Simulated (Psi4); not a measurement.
COS, charge -1, doublet, geometry from GFN2-xTB (a state made from the parent by changing its charge; the spin is typed, not shown lowest) (a gas-phase anion, which may not be bound at this level); MP2/def2-SVP run with Psi4.

A correct input:

Psi4 was given this input:
```
memory 2 GB

molecule mol {
-1 2
O    -1.649078   -0.033362   -0.059417
C    -0.529494    0.417015    0.121200
S     1.023099   -0.139700   -0.015742
}

set {
  basis def2-svp
  reference uhf
}

energy('mp2')
print_variables()
```

It converges to -510.46109 Eh.

Edit:
```diff
 -1 2
-O    -1.649078   -0.033362   -0.059417
-C    -0.529494    0.417015    0.121200
-S     1.023099   -0.139700   -0.015742
+O    -1.64907801   -0.03336150   -0.05941692
+C    -0.52949391    0.41701461
+S     1.02309922   -0.13969972   -0.01574153
 }
```

### Question
What does the program do after this edit?

### Answer
The z coordinate of atom 2 was lost. The program stops before any SCF cycle: `qcelemental.exceptions.MoleculeFormatError: Unprocessable Molecule remnants under [psi4, xyz, xyz+, psi4+]:`.

Edit:
```diff
-energy('mp2')
+energy('m2')
 print_variables()
```

### Question
What happens when this is run?

### Answer
The method is misspelt. The program stops before any SCF cycle: `psi4.driver.p4util.exceptions.MissingMethodError: Method=m2 is not available for any derivative level. Did you mean? hf ep2 mp2 omp2 mp3 cc2 mp4 ci2 mp5 mp6 mp7 mp8 mp9 mp12 mp20 mp21 mp22 mp23 mp24 mp25 mp26 mp27 mp28 mp29 mp32 mp42 mp52 mp62 mp72 mp82 mp92 k`.

Edit:
```diff
 -1 2
-O    -1.649078   -0.033362   -0.059417
-C    -0.529494    0.417015    0.121200
-S     1.023099   -0.139700   -0.015742
+O    -1.64907801   -0.03336150   -0.05941692
+Cc    -0.52949391    0.41701461    0.12119998
+S     1.02309922   -0.13969972   -0.01574153
 }
```

### Question
What does the program do after this edit?

### Answer
The element symbol of atom 2 was typed as Cc. The program stops before any SCF cycle: `qcelemental.exceptions.NotAnElementError: Cc`.

Edit:
```diff
   reference uhf
+  maxiter 4
 }
```

### Question
Predict the outcome of the edited job.

### Answer
maxiter is too small. The run doesn't converge: `Could not converge SCF iterations in 4 iterations.`.
